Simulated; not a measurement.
Problem. These are the eigenvalues of the occupied orbitals of an atom or ion with whole-number occupations (hartree). Method: Dirac Kohn-Sham, PBEsol, spin-unpolarised, spherical densities, finite nucleus; Fermi nuclear charge, rms radius of each element as measured or else 0.836 A^(1/3) + 0.57 fm; computed with a radial shooting solver on a logarithmic mesh with Libxc functionals.

1s1/2: -4716.011
2s1/2: -895.7030
2p1/2: -866.1804
2p3/2: -692.1171
3s1/2: -229.5144
3p1/2: -215.7886
3p3/2: -175.2385
3d3/2: -153.3756
3d5/2: -145.3488
4s1/2: -60.22195
4p1/2: -53.90425
4p3/2: -43.10093
4d3/2: -33.02364
4d5/2: -31.06553
4f5/2: -17.79374
4f7/2: -17.26491
5s1/2: -13.94666
5p1/2: -11.40074
5p3/2: -8.69908
5d3/2: -4.94707
5d5/2: -4.54168
6s1/2: -2.26411
6p1/2: -1.49252
6p3/2: -1.02914
5f5/2: -0.51381
5f7/2: -0.45880
7s1/2: -0.23319
6d3/2: -0.19527
6d5/2: -0.16456
7p1/2: -0.10284
7p3/2: -0.06671

Which element is it, and in what charge state? The configuration may be excited. Open shells, if any, are shared by 2j + 1.

Solution. Z = 96, curium, charge 0: Cm in [Rn] 5f6 6d1 7s2 7p1. The list shows which subshells hold electrons but not how many an open one holds; the 1s level, -4716 hartree, gives Z - s = 97.1 by -(Z - s)^2/2, which with screening and relativity narrows Z to a few neighbours, and the depths of the outer levels then fix element, charge and occupations together.

Time and hardware: the calculation behind this took 0.29 s on one thread (processor not recorded).
